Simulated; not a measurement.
A set of 12 reactions (ligand exchange), with CCSD(T)/CBS values in kJ/mol:

```
                                                                        reaction      ΔE
                           `C[Si](O)(F)[SiH3]` + NH₃ → `C[Si](N)(O)[SiH3]` + H–F    89.2
                                                   `BBCOC` + H–F → `COCBF` + BH₃  -139.2
                         `Cl[SiH2]S[SiH2]Cl` + CH₃OH → `CO[SiH2]S[SiH2]Cl` + HCl    -1.4
                                `[SiH3]OB(Cl)Br` + HBr → `ClB(Br)Br` + `O[SiH3]`    68.3
`[AlH2][CH]([AlH2])[GeH3]` + `[SiH3]S` → `[AlH2][S][SiH3]` + `[AlH2][CH2][GeH3]`   -91.9
                               `N#C[SiH2][GaH2]` + H₂S → `S[SiH2][GaH2]` + `C#N`   -14.2
            `BOB[SiH3]` + `[OH][In]([F])[SH]` → `[F][In]([SH])[O][SiH3]` + `BOB`  -124.7
                   `CBO[SiH2][SiH3]` + `OC=[Se]` → `CBOC=[Se]` + `O[SiH2][SiH3]`    13.9
                                         `OCO[SiH2]S` + H–F → `OCO[SiH2]F` + H₂S   -79.0
              `[OH][SnH]([Cl])[SiH2]F` + `OCO` → `OCO[SiH2]F` + `[OH][SnH2][Cl]`   -87.7
                 `C[O][In]([CH3])[CH](C)C` + HCl → `C[O][In]([CH3])[Cl]` + `CCC`  -159.5
                         `[Cl][Al]([Cl])[Cl]` + H₂S → `[SH][Al]([Cl])[Cl]` + HCl    41.9
```

Calculated with an electronic-structure code (gas phase, PBE0-D4/def2-TZVP geometries, no zero-point term in ΔE). CBS: MP2 limit from def2 TZ/QZ plus the TZ coupled-cluster correction, frozen cores. This one scheme is used for every species. Functionals use def2-TZVPP. B3LYP here is the variant with VWN-RPA as its local correlation; programs differ in this. def2 core potentials past Kr. For Br, Ga, Ge, In, Se, Sn outer-core shells are correlated without core-valence functions, which leaves a few kJ/mol of doubt a bond. Scalar relativity is left out up to krypton. Each species was taken in one conformer, which may not be the lowest.

(1) Give the mean, mean absolute and largest difference (level minus CCSD(T)/CBS, kJ/mol) for: PBE-D4, r2SCAN-D4, ωB97X-V, B2PLYP, r2SCAN, PBE0, B3LYP, MP2/def2-TZVPP, SCS-MP2/def2-TZVPP, CCSD/def2-TZVPP, CCSD(T)/def2-TZVPP, MP2/def2-QZVPP, SCS-MP2/def2-QZVPP, MP2/CBS(def2). (Estimate.)

The largest T1 diagnostic in the set is 0.017, for `CBOC=[Se]` (customary mark 0.02).

CCSD(T)/CBS is a level of theory with its own doubt, and the functionals carry their triple-zeta basis error, so these figures describe this set and don't rank the functionals.

Answers

(1) The calculation gave: 
```csv
level,mean,mean absolute,largest
PBE-D4,6.0,9.2,29.7
r2SCAN-D4,0.9,3.3,9.1
ωB97X-V,-0.1,4.0,-10.4
B2PLYP,-1.9,5.0,-11.5
r2SCAN,0.7,3.7,-10.8
PBE0,2.9,6.6,18.7
B3LYP,-0.5,6.9,-17.2
MP2/def2-TZVPP,-2.2,3.7,-8.3
SCS-MP2/def2-TZVPP,-3.2,5.0,-13.9
CCSD/def2-TZVPP,-1.3,4.4,-8.4
CCSD(T)/def2-TZVPP,-0.5,3.1,-6.2
MP2/def2-QZVPP,-1.9,3.1,-9.5
SCS-MP2/def2-QZVPP,-2.9,4.4,-12.6
MP2/CBS(def2),-1.7,3.4,-8.9
```

Wall-clock times of runs on species here (2 to 20 atoms): PBE-D4/def2-TZVPP single point (41 runs), 0.2 to 10 s each on 2 to 4 threads, plus one NVIDIA H100 GPU for 3 of the runs; r2SCAN-D4/def2-TZVPP single point (41 runs), 0.45 to 9.5 s each on 2 to 4 threads, plus one NVIDIA H100 GPU for 3 of the runs; wB97X-V/def2-TZVPP single point (41 runs), 0.4 to 15 s each on 2 to 4 threads, plus one NVIDIA H100 GPU for 3 of the runs; MP2/def2-QZVPP single point (29 runs), 3.1 to 51 s each on 2 to 4 threads, plus one NVIDIA H100 GPU for 4 of the runs; CCSD(T)/def2-TZVPP single point (41 runs), 0.25 s to 18 min each on 2 to 4 threads, plus one NVIDIA H100 GPU for 6 of the runs; PBE0-D4/def2-TZVP vibrational analysis (28 runs), 1.2 s to 4.4 min each on 2 to 4 threads. They ran on various AMD EPYC, Arm Neoverse and Intel Xeon processors (where recorded). Some hosts and some GPUs were shared, so the times are rough. The program was a development build.
